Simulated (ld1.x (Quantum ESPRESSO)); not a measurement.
Cutoff test, Lu, RRKJ

```json
{"Element": "lutetium (Lu)", "Generator": "ld1.x (Quantum ESPRESSO) 7.5", "Type": "norm-conserving RRKJ (Kleinman–Bylander form)", "Functional": "PBEsol", "Relativity": "scalar-relativistic", "Frozen core": "[Kr] 4d10", "Valence charge": "25", "Reference configuration": "4f14 5s2 5p6 5d1 6s2 6p0", "Partial waves": "5s (bound): rc 1.95 bohr; 5p (bound): rc 1.70 bohr; 4f (bound): rc 1.05 bohr; 5d (bound): rc 2.65 bohr", "Local potential": "the d channel", "Core correction": "a·sin(br)/r model core, default radius (core density twice the valence density)"}
```

Occupied shells without a wave of their own: 6s. They enter only through the test configuration that unscreens the potential, and ld1.x also counts them in the model core charge.

The pseudo-atom Hamiltonian at the reference potential is diagonalised in spherical Bessel functions j_l(qr) that vanish at 20 bohr, with q² up to the cutoff. All-electron valence levels (Ry): 5s -4.4897, 6s -0.3437, 5p -2.3283, 6p -0.0970, 4f -0.7094, 5d -0.1299.

Question: How do the lowest levels (Ry) of each channel move with the cutoff, and are there ghosts?

Answer:

| cutoff (Ry) | s #1 | s #2 | p #1 | p #2 | f #1 | f #2 | d #1 | d #2 | Σ f·Δε (mRy) |
| --- | --- | --- | --- | --- | --- | --- | --- | --- | --- |
| 8 | -4.4164 | -0.2817 | -2.0450 | -0.0777 | 0.0987 | 0.2148 | -0.0519 | 0.0610 | 13291.8 |
| 25 | -4.4864 | -0.3072 | -2.3008 | -0.1000 | 0.0987 | 0.2147 | -0.1298 | 0.0533 | 11487.6 |
| 50 | -4.4897 | -0.3084 | -2.3281 | -0.1001 | 0.0987 | 0.2147 | -0.1299 | 0.0533 | 11315.0 |
| 100 | -4.4897 | -0.3084 | -2.3284 | -0.1001 | 0.0987 | 0.2147 | -0.1299 | 0.0533 | 11313.2 |
| 180 | -4.4897 | -0.3084 | -2.3284 | -0.1001 | -0.6764 | 0.0987 | -0.1299 | 0.0533 | 462.5 |
| 400 | -4.4897 | -0.3084 | -2.3284 | -0.1001 | -0.7094 | 0.0987 | -0.1299 | 0.0533 | 0.0 |

Result: no extra level below or beside the all-electron valence levels (s, p, f, d tested); 10 mRy is reached at 300 Ry and 1 mRy at over 300 Ry.

The potential misses its own reference levels by up to 0.5 eV. ld1.x takes every shell without a wave as core, so the model core holds the 6s electrons as well and exchange and correlation see them twice. This cancels in the reference configuration, but the file is broken for other ones, and its errors say nothing about a proper core correction. No test is counted, since the test run did not reproduce the reference configuration.

Timing: the run behind this took 5.1 s of wall time on one thread (processor not recorded).
